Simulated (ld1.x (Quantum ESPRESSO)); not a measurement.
# Building the RRKJ potential for plutonium (Pu) (BLYP, scalar-relativistic).

plutonium, norm-conserving RRKJ (Kleinman–Bylander form), made with ld1.x (Quantum ESPRESSO) 7.5 (BLYP, scalar-relativistic). Core [Xe] 4f14 5d10, reference 5f5 6s2 6p6 6d1 7s2 7p0. Waves: 6s (bound): rc 1.80 bohr; 6p (bound): rc 2.15 bohr; 6d (bound): rc 2.65 bohr; 5f (bound): rc 1.00 bohr. Local part: all-electron potential smoothed inside 2.30 bohr (lloc = -2). Core correction: none. rho0 = 0.02.

Occupied shells without a wave of their own: 7s. They enter only through the test configuration that unscreens the potential.

Poles of the logarithmic derivatives, all-electron (AE) and pseudo (PS). s: poles at -3.7, 2.8 (AE) and -3.7, -0.2, 4.7 (PS) Ry. p: poles at -1.5, 4.8 (AE) and -1.5, 3.1 (PS) Ry. d: poles at 1.0 (AE) and 1.0 (PS) Ry. f: poles at -0.3, 4.3 (AE) and -0.3, 5.0 (PS) Ry. Test radius 2.90 bohr.

* Configuration tests: no test is counted, since the test run did not reproduce the reference configuration

An occupied level of the Bessel-basis test differs from the generator's by 0.57 Ry, so cutoffs and ghosts were not judged. The potential misses its own reference levels by up to 4.6 eV, so it is not fit for use.

Run time: the calculation behind this took 4.1 s on one thread (processor not recorded).
